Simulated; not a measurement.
Reactions of C4H6BCl (`C=C=C(C)BCl`).

Isolated molecules relaxed with PBE0-D4/def2-TZVP; ΔE leaves out vibrations. CCSD(T)/CBS is the MP2 limit (def2-TZVPP, def2-QZVPP) plus CCSD(T) − MP2 in def2-TZVPP, frozen cores. This one scheme is used for every species. Functionals use def2-TZVPP. Each species was taken in one conformer, which may not be the lowest.

| reaction | ωB97M-V (eV) |
| --- | --- |
| `C=C=C(C)BCl` + H₂ → `BCl` + `C=C=CC` | 0.26 |
| `C=C=C(C)BCl` + CH₃NH₂ → `CNBCl` + `C=C=CC` | -1.11 |
| `C=C=C(C)BCl` + `OC(F)(F)F` → `FC(F)(F)OBCl` + `C=C=CC` | -0.78 |
| `C=C=C(C)BCl` + `N=C=O` → `O=C=NBCl` + `C=C=CC` | -0.67 |
| `C=C=C(C)BCl` + `BF` → `FBBCl` + `C=C=CC` | 0.75 |

Problem. Give the CCSD(T)/CBS values in the same order. (An estimate is asked.)

Solution. Computed: 0.26, -1.09, -0.77, -0.66, 0.73 eV.

Largest T1 diagnostic: 0.018, for `N=C=O`.

Wall-clock times of runs on species here: PBE0-D4/def2-TZVP vibrational analysis (11 runs), 0.15 s to 4 min each. They ran on 2 to 4 threads of various AMD EPYC, Arm Neoverse and Intel Xeon processors (where recorded). Some shared hosts; development build.
